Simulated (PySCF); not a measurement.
CH₇FO₂Si₂, SMILES O[Si](C[SiH3])(O)F. Atoms are numbered in the order given.

```xyz
13

O      1.6181     1.2772     1.0886
Si     0.6483     0.4838    -0.0153
O      1.2591    -1.0480    -0.2027
F      0.7497     1.3239    -1.4235
C     -1.1449     0.3128     0.4432
Si    -1.8920    -1.3972     0.0820
H      1.6195     2.2476     1.0237
H      2.2266    -1.1132    -0.2791
H     -1.2607     0.5199     1.5281
H     -1.7302     1.0824    -0.1025
H     -1.2758    -2.4424     0.9656
H     -3.3740    -1.3599     0.3545
H     -1.6896    -1.7710    -1.3592
```

Geometry optimised at PBE-D3(BJ)/def2-SVP. This is a generated structure with no PubChem entry under its InChIKey; it may be hypothetical. The values are those of a single conformer.

All values below come from PySCF with PBE/def2-TZVP.

ESP charges are fitted to the potential on shells at 1.4 to 2.0 van der Waals radii. Atomic charges (e):

```csv
atom,ESP fit,meta-Löwdin,Löwdin,IAO,Mulliken
O1,-0.66,-0.73,-0.10,-0.78,-0.48
Si2,0.84,1.45,-0.16,1.59,0.68
O3,-0.65,-0.72,-0.07,-0.77,-0.47
F4,-0.33,-0.50,0.00,-0.53,-0.29
C5,-0.31,-0.72,-0.49,-0.89,-0.43
Si6,0.26,0.44,0.22,0.57,0.13
H7,0.40,0.35,0.19,0.37,0.32
H8,0.44,0.35,0.19,0.37,0.32
H9,0.10,0.15,0.16,0.18,0.14
H10,0.10,0.15,0.16,0.18,0.14
H11,-0.06,-0.07,-0.03,-0.10,-0.02
H12,-0.09,-0.09,-0.03,-0.11,-0.03
H13,-0.06,-0.08,-0.03,-0.10,-0.02
```

Computed Mayer and Wiberg (Löwdin basis) orders of the bonds:
| bond | Mayer | Wiberg |
|---|---|---|
| O1–Si2 | 1.24 | 1.65 |
| Si2–O3 | 1.25 | 1.66 |
| Si2–F4 | 1.13 | 1.65 |
| Si2–C5 | 0.99 | 1.14 |
| C5–Si6 | 0.98 | 1.20 |
| O1–H7 | 0.88 | 1.01 |
| O3–H8 | 0.87 | 1.00 |
| C5–H9 | 0.91 | 0.83 |
| C5–H10 | 0.91 | 0.83 |
| Si6–H11 | 0.95 | 0.95 |
| Si6–H12 | 0.94 | 0.95 |
| Si6–H13 | 0.95 | 0.95 |
